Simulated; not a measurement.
Ionisation ladder of caesium, from Cs44+ to Cs54+. Each ion is in the ground configuration listed by NIST, and IE = E(next ion) - E(this ion), with E = 0 for the bare nucleus. All-electron calculation, scalar-relativistic Kohn-Sham, PBE, spin-polarised, spherical densities, finite nucleus; open shells are filled with parallel spins first (spin-orbit coupling, left out, can overturn this in heavy ions); Fermi nuclear charge, rms radius 4.8041 fm. Program: a radial shooting solver on a logarithmic mesh with Libxc functionals.

| species | configuration | E (hartree) | IE, Delta-SCF (eV) | -e(HOMO) (eV) | HOMO | <r> HOMO (bohr) | IE, NIST (eV) | kind | error (eV) |
|---|---|---|---|---|---|---|---|---|---|
| Cs44+ | [Ne] 3s1 | -5917.5153 | 3494.9 | 3456.8 | 3s up | 0.264 | 3485 | theory | +9.9 |
| Cs45+ | [Ne] | -5789.0783 | 8111.8 | 7998.2 | 2p | 0.0960 | 7989 | theory | +122.8 |
| Cs46+ | [He] 2s2 2p5 | -5490.9733 | 8343.6 | 8230.6 | 2p down | 0.0952 | 8224 | theory | +119.6 |
| Cs47+ | [He] 2s2 2p4 | -5184.3523 | 8571.9 | 8461.1 | 2p down | 0.0945 | 8484 | theory | +87.9 |
| Cs48+ | [He] 2s2 2p3 | -4869.3398 | 8882.6 | 8763.9 | 2p up | 0.0935 | 8726 | theory | +156.6 |
| Cs49+ | [He] 2s2 2p2 | -4542.9098 | 9123.5 | 9005.5 | 2p up | 0.0928 | 9350 | theory | -226.5 |
| Cs50+ | [He] 2s2 2p1 | -4207.6268 | 9360.7 | 9245.0 | 2p up | 0.0922 | 9629 | theory | -268.3 |
| Cs51+ | [He] 2s2 | -3863.6267 | 9994.6 | 9905.4 | 2s | 0.106 | 9974 | theory | +20.6 |
| Cs52+ | [He] 2s1 | -3496.3304 | 10227.1 | 10136.6 | 2s up | 0.106 | 10208.8 | theory | +18.3 |
| Cs53+ | [He] | -3120.4925 | 41960 | 41600 | 1s | 0.0260 | 41861.1 | theory | +99.2 |
| Cs54+ | 1s1 | -1578.4816 | 42953 | 42588 | 1s up | 0.0258 | 42913.1 | theory | +39.5 |

Reference values: NIST Atomic Spectra Database (exp. = measured, semi-emp. = semi-empirical, theory = theoretical value adopted there). The ionisation energy per charge of the ion left behind rises most, in proportion, at Cs53+ ([He]), from 192.96 to 777.04 eV. Open shells are spherical and high-spin; term and fine-structure splittings are not resolved. Spin-orbit splitting is averaged out at the scalar-relativistic level.

Run times: 11 timed runs behind this needed 0.03 to 0.1 s of wall time each (median 0.08 s), on one thread (processor not recorded).
